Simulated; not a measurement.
The dubnium ion Db2+ inside a hard spherical wall (all orbitals vanish at R), configuration held at [Rn] 5f14 6d2 7s1 and not refilled when levels cross. Method: scalar-relativistic Kohn-Sham, PBE, spin-unpolarised, spherical densities, finite nucleus; Fermi nuclear charge, rms radius 5.96 fm (estimated from 0.836 A^(1/3) + 0.57 fm); computed with a radial shooting solver on a logarithmic mesh with Libxc functionals. Eigenvalues in eV, with the zero of energy where the potential of the charges vanishes at infinity; a dash marks a level that is unbound or too diffuse for the functional's potential to be trusted. A positive occupied level is held by the wall or, in an anion where self-interaction has pushed it up, behind a barrier. The pressure on the wall is -dE/dV.

| R (bohr) | E (hartree) | kinetic (hartree) | e(6p) | e(5f) | e(7s) | e(6d) | e(7p, empty) | e(7d, empty) | pressure (GPa) |
|---|---|---|---|---|---|---|---|---|---|
| free | -39447.3581 | 49649.121 | -54.285 | -41.067 | -20.652 | -18.649 | -12.740 | - | 0 |
| 15 | -39447.3581 | 49649.121 | -54.285 | -41.067 | -20.652 | -18.649 | -12.740 | - | < 0.0001 |
| 12 | -39447.3581 | 49649.121 | -54.285 | -41.067 | -20.652 | -18.649 | -12.740 | -6.323 | < 0.0001 |
| 8 | -39447.3579 | 49649.124 | -54.275 | -41.056 | -20.642 | -18.640 | -12.658 | -5.269 | 0.0136 |
| 7 | -39447.3568 | 49649.138 | -54.230 | -41.009 | -20.597 | -18.599 | -12.432 | -4.004 | 0.116 |
| 6 | -39447.3501 | 49649.206 | -54.042 | -40.809 | -20.373 | -18.417 | -11.669 | -1.242 | 0.929 |
| 4 | -39447.1172 | 49650.625 | -51.523 | -38.028 | -15.393 | -15.300 | -1.146 | 20.644 | 59.3 |
| 2.5 | -39443.1671 | 49669.944 | -35.125 | -20.683 | 34.674 | 10.490 | 74.073 | 125.66 | 3560 |
| 2 | -39433.0276 | 49714.568 | -5.156 | 5.158 | 121.57 | 54.774 | 185.47 | 260.30 | 22300 |

Timing: 9 timed runs behind this took 0.23 to 0.27 s of wall time each (median 0.25 s), on one thread (processor not recorded).
